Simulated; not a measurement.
An input meant for Zr2O2⁺ (charge 1, doublet).

```yaml
crystal:
  periodic: [false, false, false]
  atoms:
    - {symbol: Zr, position_ang: [-1.091047, 0.767576, -0.043232]}
    - {symbol: Zr, position_ang: [0.820163, -1.099025, -0.173833]}
    - {symbol: O, position_ang: [-0.240264, -0.302088, 1.291360]}
    - {symbol: O, position_ang: [0.511148, 0.633537, -1.074294]}
basis:
  gaussian: {orbitals: STO-3G}
total_charge: 1
magnetization: {spin_polarized: true, initial_magnetization: 1}
hamiltonian: {xc: {name: HF}}
correlation: {method: mp2, frozen_orbitals: {Zr: 9}}
scf: {lower_state_search: light}
```

```sh
$ dft run in.yaml --threads 2 --pin off --events-out ev --progress --plain --max-ram 4352MiB
```

Shortened log:

```
Functional definition: HF
Error: "frozen_orbitals" has no count for O
```

In this input frozen orbitals are typed for one element alone, and the program wants a count for each (the count typed has to fit that element's core, too). The input was rejected before any iteration.

Timing: the run behind this (4 atoms in its input) lasted 0.05 s of wall time on 2 threads of Arm Neoverse V1. The host was shared, so the time is rough. The program was a development build.
